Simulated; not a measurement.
Reaction: CH3Si (SMILES C[Si], doublet) → CH3Si (SMILES [CH]=[SiH2], doublet)
Each species at its own B3LYP-D3(BJ)/def2-TZVP minimum.

Property: isomerisation energy (enthalpy at 298 K, B3LYP-D3(BJ) rigid-rotor harmonic-oscillator terms), in kJ/mol. UHF or UKS for unpaired electrons; spin-orbit terms are left out. CBS(X,Y): correlation extrapolated as X^-3, Hartree-Fock from the larger set. A bracket is a step between two methods taken in the basis named. The functionals are non-relativistic, so their misses hold any scalar relativity. Double hybrids freeze cores in their MP2 part. '+ core + X2C': CCSD(T) terms for core correlation (cc-pwCVTZ, 1s frozen past Ne) and scalar relativity (cc-pVTZ-DK). The UHF reference of CH3Si (C[Si], doublet) is spin-contaminated (<S^2> up to 0.04 over the pure value in the sets run). The UHF reference of CH3Si ([CH]=[SiH2], doublet) is spin-contaminated (<S^2> up to 0.40 over the pure value in the sets run).

CCSD(T)/CBS(cc-pV(T+d)Z,cc-pV(Q+d)Z) + [CCSDT(Q) - CCSD(T)]/cc-pV(T+d)Z + core + X2C gives 117.6 kJ/mol.

### Question
How far off this value is PBE/def2-TZVPD, in which direction, and which of these levels come nearer: r2SCAN/def2-TZVPD, B3LYP/def2-TZVPD, PBE0/def2-TZVPD, wB97M-V/def2-TZVPD, B2PLYP/def2-TZVPD, CCSD(T)/CBS(cc-pV(T+d)Z,cc-pV(Q+d)Z) + core + X2C?

### Answer
PBE gives 122.3 kJ/mol, 4.7 kJ/mol above it. Differences of the others: r2SCAN/def2-TZVPD -14.6; B3LYP/def2-TZVPD 0.9; PBE0/def2-TZVPD 8.9; wB97M-V/def2-TZVPD 8.0; B2PLYP/def2-TZVPD 3.3; CCSD(T)/CBS(cc-pV(T+d)Z,cc-pV(Q+d)Z) + core + X2C 4.5 kJ/mol. Nearer than PBE: B3LYP/def2-TZVPD, B2PLYP/def2-TZVPD, CCSD(T)/CBS(cc-pV(T+d)Z,cc-pV(Q+d)Z) + core + X2C.
